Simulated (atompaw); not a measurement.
Logarithmic derivatives: Fr (Z = 87), PAW (atompaw)

```
Element                 : Fr (Z = 87)
Generator               : atompaw 4.2.0.5
Type                    : PAW
Functional              : PBE
Relativity              : scalar-relativistic
Frozen core             : [Xe] 4f14 5d10
Valence charge          : 9
Reference configuration : 6s2 6p6 6d0 7s0.75 7p0 (charge +0.25)
Partial waves           : 6s (bound): rc 3.00 bohr; 7s (bound): rc 3.00 bohr; 6p (bound): rc 3.00 bohr; 7p (bound, empty): rc 3.00 bohr; 6d (bound, empty): rc 3.00 bohr; 6d channel at 1.1 Ry: rc 3.00 bohr
Local potential         : vpsmatchnc scheme with l = 3 at 0.5 Ry, radius 3.00 bohr
Core correction         : smooth core density matched at 2.70 bohr
Augmentation charge     : sinc compensation charge, radius 2.75 bohr; PAW radius 3.00 bohr; waves and projectors: custom rrkj vanderbiltortho
```

The phase is arctan(r·u′/u) with u = r·R(r), unwrapped; energies in Ry, scanned from -4 to 5 Ry. A pole is an energy at which the radial function vanishes at the test radius. The pseudo phase is shifted by a multiple of π to meet the all-electron one at the reference energy, and phase errors are pseudo minus all-electron; the curves can meet again beyond the range given. Levels narrower than the energy grid can be missing from the lists of poles.

```json
{"channel": "s", "radius (bohr)": "3.00", "reference energy (Ry)": "-0.22", "poles, all-electron": "-1.97, 3.87", "poles, pseudo": "-1.97, 4.75", "unbroken range about the reference energy with phases within 0.05 rad": "below 0.7", "phase error 1 Ry above the reference energy (rad)": "+0.055"}
{"channel": "p", "radius (bohr)": "3.00", "reference energy (Ry)": "-0.09", "poles, all-electron": "-0.39", "poles, pseudo": "-1.82, -0.39", "unbroken range about the reference energy with phases within 0.05 rad": "-1.8 to 1.8", "phase error 1 Ry above the reference energy (rad)": "+0.003"}
{"channel": "d", "radius (bohr)": "3.00", "reference energy (Ry)": "-0.08", "poles, all-electron": "1.78", "poles, pseudo": "1.78, 3.34", "unbroken range about the reference energy with phases within 0.05 rad": "below 2.8", "phase error 1 Ry above the reference energy (rad)": "-0.000"}
```

Note: ghost states, extra bound levels that the all-electron valence spectrum of the same l lacks: s at -63.9 eV, p at -24.8 eV. A true bound ghost makes a file unfit for plane-wave use.

Phases in the s channel:

```csv
E (Ry),all-electron,pseudo
-4.00,1.363,1.377
-3.76,1.349,1.361
-3.52,1.332,1.342
-3.28,1.309,1.318
-3.04,1.273,1.281
-2.80,1.206,1.215
-2.56,1.021,1.032
-2.32,-0.391,-0.379
-2.08,-1.474,-1.474
-1.84,-1.634,-1.633
-1.60,-1.702,-1.700
-1.36,-1.747,-1.745
-1.12,-1.784,-1.783
-0.88,-1.822,-1.821
-0.64,-1.864,-1.864
-0.40,-1.915,-1.915
-0.16,-1.983,-1.983
0.08,-2.082,-2.081
0.32,-2.238,-2.233
0.56,-2.512,-2.492
0.80,-2.996,-2.937
1.04,-3.598,-3.508
1.28,-4.019,-3.940
1.52,-4.251,-4.189
1.76,-4.386,-4.335
2.00,-4.473,-4.428
2.24,-4.533,-4.491
2.48,-4.577,-4.538
2.72,-4.611,-4.573
2.96,-4.638,-4.601
3.20,-4.662,-4.624
3.44,-4.682,-4.643
3.68,-4.699,-4.659
3.92,-4.716,-4.673
4.16,-4.731,-4.686
4.40,-4.745,-4.698
4.64,-4.760,-4.708
4.88,-4.775,-4.718
```

Time and hardware: the atompaw run behind this took 26 s of wall time on one thread (processor not recorded).
